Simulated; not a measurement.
One change: `FCO[SiH3]` becomes `FCOCF`.

PBE0-D4/def2-TZVP geometries, multiplicity 1. Each molecule was computed in one conformer, which needn't be the lowest.

```csv
property,`FCO[SiH3]`
HOMO energy (ωB97M-V/def2-TZVPP) / eV,-11.20
"ideal-gas entropy at 298 K and 1 bar (rigid rotor, harmonic PBE0-D4/def2-TZVP) / J/(mol·K)",316
zero-point energy (PBE0-D4/def2-TZVP) / kJ/mol,159.1
HOMO–LUMO gap (PBE/def2-TZVPP) / eV,6.59
HOMO–LUMO gap (PBE0/def2-TZVPP) / eV,9.03
size of the dipole moment (B3LYP/def2-TZVPP) / D,1.32
```

Q: Give the same properties after the change, and the shifts. (Best estimate.)

A: Computed: 
| property | `FCOCF` | shift |
| --- | --- | --- |
| HOMO energy (ωB97M-V/def2-TZVPP) / eV | -11.87 | -0.67 |
| ideal-gas entropy at 298 K and 1 bar (rigid rotor, harmonic PBE0-D4/def2-TZVP) / J/(mol·K) | 305 | -11 |
| zero-point energy (PBE0-D4/def2-TZVP) / kJ/mol | 175.5 | 16.4 |
| HOMO–LUMO gap (PBE/def2-TZVPP) / eV | 8.26 | 1.67 |
| HOMO–LUMO gap (PBE0/def2-TZVPP) / eV | 10.94 | 1.91 |
| size of the dipole moment (B3LYP/def2-TZVPP) / D | 0.11 | -1.21 |

With PBE0 the HOMO falls by 0.61 eV and the LUMO rises by 1.29 eV, so the gap widens by about 1.90 eV. PBE moves the HOMO by -0.44 eV and ωB97M-V by -0.67 eV. Dipoles are sizes alone; their direction can turn.

B3LYP here is the variant with VWN-RPA as its local correlation; programs differ in this.

Positive LUMOs are unbound, so they and the gaps depend on the basis.

Wall-clock times of runs on species here (9 atoms): PBE0-D4/def2-TZVPP single point (2 runs), 1.5 to 3.3 s each; B97M-V/def2-TZVPP single point (2 runs), 3.9 to 11 s each; PBE0-D4/def2-TZVP vibrational analysis (2 runs), 60 s to 2 min each; PBE0-D4/def2-TZVP relaxation (2 runs), 45 s to 2.5 min each. They ran on 2 threads of Arm Neoverse V1 (where recorded). Some hosts were shared, so the times are rough. The program was a development build.
